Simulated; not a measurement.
CH₂F₂GaSb (`F[C]1(F)[GaH][SbH]1`). Charge 0, multiplicity 1. Sb: def2 effective core potential. The structure was optimised at the PBE0-D4/def2-TZVP level.

```xyz
7

F    -1.080   -1.622    0.290
C    -0.392   -0.526    0.671
F    -0.306   -0.559    2.027
Ga    1.111    0.304   -0.309
Sb   -1.169    1.476   -0.064
H     2.473    0.209   -1.046
H    -0.637    0.717   -1.569
```

**Question.** What is the dipole moment at PBE/def2-TZVPP? (An estimate is asked.)

**Answer.** Computed: 1.79 D, with components (1.15, 1.15, -0.74) D in this frame, pointing from negative to positive charge.

**Question.** And with r2SCAN, B3LYP, ωB97M-V? (Estimate.)

**Answer.** The program gave: r2SCAN 1.93 D, B3LYP 2.14 D, ωB97M-V 2.32 D.

**Question.** Give the Mulliken charges with PBE, ωB97M-V, r2SCAN in def2-TZVPP. (Best estimate.)

**Answer.** The calculation gave: 
```json
{"atom": "F1", "PBE": "-0.14", "ωB97M-V": "-0.18", "r2SCAN": "-0.18"}
{"atom": "C2", "PBE": "0.14", "ωB97M-V": "0.14", "r2SCAN": "0.18"}
{"atom": "F3", "PBE": "-0.15", "ωB97M-V": "-0.19", "r2SCAN": "-0.19"}
{"atom": "Ga4", "PBE": "0.11", "ωB97M-V": "0.17", "r2SCAN": "0.17"}
{"atom": "Sb5", "PBE": "0.11", "ωB97M-V": "0.08", "r2SCAN": "0.11"}
{"atom": "H6", "PBE": "0.02", "ωB97M-V": "0.06", "r2SCAN": "0.01"}
{"atom": "H7", "PBE": "-0.09", "ωB97M-V": "-0.09", "r2SCAN": "-0.10"}
```

B3LYP here is the variant with VWN-RPA as its local correlation; programs differ in this.

Wall times of runs on this molecule (7 atoms): PBE0-D4/def2-TZVPP single point, 3.6 s; B97M-V/def2-TZVPP single point, 9 s; wB97M-V/def2-TZVPP single point, 15 s; PBE0-D4/def2-TZVP relaxation, 92 s; PBE0-D4/def2-TZVP vibrational analysis, 2.5 min. They ran on 4 threads (processor not recorded). The program was a development build.
